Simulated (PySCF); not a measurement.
cis-Hf(NCMe)2F4, C4H6F4HfN2 (singlet state).
Cartesian coordinates in Å at the PBE0-D3(BJ)/def2-SVP level; atoms count from 1:
```
atom  x, y, z in Å
Hf1   -1.194    0.007   -1.198
N2    -1.468   -0.019    1.240
C3    -1.819   -0.033    2.337
C4    -2.278   -0.053    3.709
H5    -3.377   -0.050    3.726
H6    -1.908    0.834    4.242
H7    -1.913   -0.959    4.214
F8    -1.089    0.024   -3.120
N9     1.245    0.009   -1.465
C10    2.347    0.023   -1.800
C11    3.726    0.045   -2.238
H12    3.760    0.081   -3.337
H13    4.245   -0.860   -1.892
H14    4.233    0.933   -1.835
F15   -3.116    0.012   -1.091
F16   -0.706    1.823   -0.699
F17   -0.716   -1.820   -0.731
```

Computed with PySCF 2.14.0, PBE0-D3(BJ)/def2-SVP geometry optimisation, gas phase, def2 core potentials past Kr.

Problem. Which atoms are bound to Hf1, and at what distances?

Solution. 6 atoms: F8 1.925 Å, F15 1.925 Å, F17 1.946 Å, F16 1.946 Å, N9 2.454 Å, N2 2.454 Å. The nearest atom not counted as bound is C3, at 3.59 Å (others tie with it).

Problem. List the angles at Hf1.

Solution. 
| angle | degrees | distance of the outer atoms (Å) |
| --- | --- | --- |
| N9–Hf1–F15 | 176.9 | 4.38 |
| N2–Hf1–F8 | 176.7 | 4.38 |
| F16–Hf1–F17 | 138.9 | 3.64 |
| F8–Hf1–F17 | 103.6 | 3.04 |
| F8–Hf1–F16 | 103.6 | 3.04 |
| F15–Hf1–F16 | 103.5 | 3.04 |
| F15–Hf1–F17 | 103.5 | 3.04 |
| N2–Hf1–N9 | 102.7 | 3.83 |
| F8–Hf1–F15 | 96.3 | 2.87 |
| F8–Hf1–N9 | 80.6 | 2.86 |
| N2–Hf1–F15 | 80.4 | 2.85 |
| N2–Hf1–F16 | 77.5 | 2.78 |
| N9–Hf1–F17 | 77.4 | 2.78 |
| N2–Hf1–F17 | 77.2 | 2.77 |
| N9–Hf1–F16 | 77.2 | 2.77 |

Problem. Describe the arrangement about Hf1 in numbers.

Solution. The three widest angles are 176.9°, 176.7° and 138.9°, the others run from 77.2° to 103.6°. The Hf–F distances aren't all alike: 1.925 to 1.946 Å.

Problem. What are the other bond lengths?

Solution. N2–C3, N9–C10 1.152 Å; C3–C4, C10–C11 1.447 Å. (A selection.)

Problem. Give some angles away from the centre.

Solution. Hf1–N2–C3 168.7°, N2–C3–C4 179.3°.

Problem. What are the rotational constants (commonest isotopes, rigid rotor)?

Solution. A = 935.2, B = 471.4, C = 373.3 MHz: an asymmetric top.

Charge 0, singlet. Not checked by PBE0-D3(BJ)/def2-SVP frequencies.

Timing: the PBE0-D3(BJ)/def2-SVP geometry optimisation behind this (17 atoms in its input) took 11 min (wall time) on one thread of Arm Neoverse V2, with a peak memory of 1 GiB. The host was shared with other jobs.
